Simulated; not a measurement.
All-electron atom: neutral nobelium in [Rn] 5f14 7s2 (the NIST ground configuration).

Calculated with a radial shooting solver on a logarithmic mesh with Libxc functionals: Dirac Kohn-Sham, Wu-Cohen GGA, spin-unpolarised, spherical densities, point nucleus.

Energy parts (eV):
part                       energy
total                 -1001648.89
kinetic                1320580.44
electron-nucleus      -2674307.46
Hartree                 367916.65
exchange-correlation    -15838.51

Orbitals (lengths in bohr, moments of r in powers of bohr):
orbital	occ.	eigenvalue (eV)	<r^2>	small-component weight
1s1/2	2	-149987.7	0.0001916	1.64e-01
2s1/2	2	-29173.66	0.002774	3.95e-02
2p1/2	2	-28201.10	0.001864	3.96e-02
2p3/2	4	-21700.91	0.003020	3.18e-02
3s1/2	2	-7591.748	0.01809	1.37e-02
3p1/2	2	-7153.779	0.01608	1.37e-02
3p3/2	4	-5615.662	0.02210	1.14e-02
3d3/2	4	-4959.680	0.01636	1.13e-02
3d5/2	6	-4669.702	0.01792	1.07e-02
4s1/2	2	-2041.516	0.08224	5.18e-03
4p1/2	2	-1839.207	0.08105	5.07e-03
4p3/2	4	-1417.916	0.1064	4.18e-03
4d3/2	4	-1108.479	0.1031	3.96e-03
4d5/2	6	-1034.807	0.1107	3.76e-03
4f5/2	6	-626.9842	0.09904	3.42e-03
4f7/2	8	-606.2782	0.1025	3.34e-03
5s1/2	2	-471.1428	0.3328	1.83e-03
5p1/2	2	-387.0316	0.3537	1.72e-03
5p3/2	4	-275.9528	0.4656	1.37e-03
5d3/2	4	-155.4662	0.5580	1.15e-03
5d5/2	6	-139.2248	0.6038	1.07e-03
5f5/2	6	-6.9230	1.350	5.82e-04
5f7/2	8	-4.5931	1.506	5.45e-04
6s1/2	2	-63.6287	1.631	4.38e-04
6p1/2	2	-38.6608	2.054	3.47e-04
6p3/2	4	-22.1504	3.117	2.25e-04
7s1/2	2	-4.1771	15.83	3.87e-05

The highest occupied level is 7s1/2 at -4.177 eV. The density falls to 0.001 e/bohr^3 at r = 4.93 bohr. Summed over all electrons, <r^2> = 84.33 bohr^2, which gives a Langevin (diamagnetic) susceptibility term of -66.8 x 10^-6 cm^3/mol. For comparison, the ionisation energy in NIST's Atomic Spectra Database is 6.626 eV (measured). In exact Kohn-Sham theory the highest level is minus the ionisation energy, but local and semilocal functionals leave it too shallow, through self-interaction and a potential that decays too fast; potentials with the right tail come closer.

The run behind this took 0.26 s (wall time) on one thread (processor not recorded).
